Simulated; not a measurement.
Charge is removed step by step from the 6p down level of neutral meitnerium, starting from [Hg] 5f14 6p(up 3, down 3) 6d7 7s2. All-electron calculation, scalar-relativistic Kohn-Sham, PBE, spin-polarised, spherical densities, finite nucleus; open shells are filled with parallel spins first (spin-orbit coupling, left out, can overturn this in heavy ions); Fermi nuclear charge, rms radius 6.02 fm (estimated from 0.836 A^(1/3) + 0.57 fm). Program: a radial shooting solver on a logarithmic mesh with Libxc functionals.

\begin{tabular}{lrrr}
removed (e) & E - E(0) (eV) & eigenvalue (eV) & E minus straight line (eV) \\ \hline
0 & 0.000 & -49.844 & 0.000 \\
0.25 & 12.767 & -52.515 & -1.053 \\
0.5 & 26.218 & -55.311 & -1.423 \\
0.75 & 40.381 & -58.216 & -1.081 \\
1 & 55.282 & -61.218 & 0.000 \\
\end{tabular}

Removing the whole electron costs 55.282 eV by Delta-SCF, against 49.844 eV from minus the eigenvalue at the starting occupation. Slater's transition state (half an electron removed) gives 55.311 eV. Integrating minus the eigenvalue over the occupation (Janak's theorem) gives 55.384 eV. In this scalar-relativistic scheme the density is built from large components alone, so the theorem holds only approximately. The mean slope of the eigenvalue, de/dn, is 11.4 eV per electron.

Cost: 5 timed runs behind this took 0.45 to 0.47 s of wall time each (median 0.46 s), on one thread (processor not recorded).
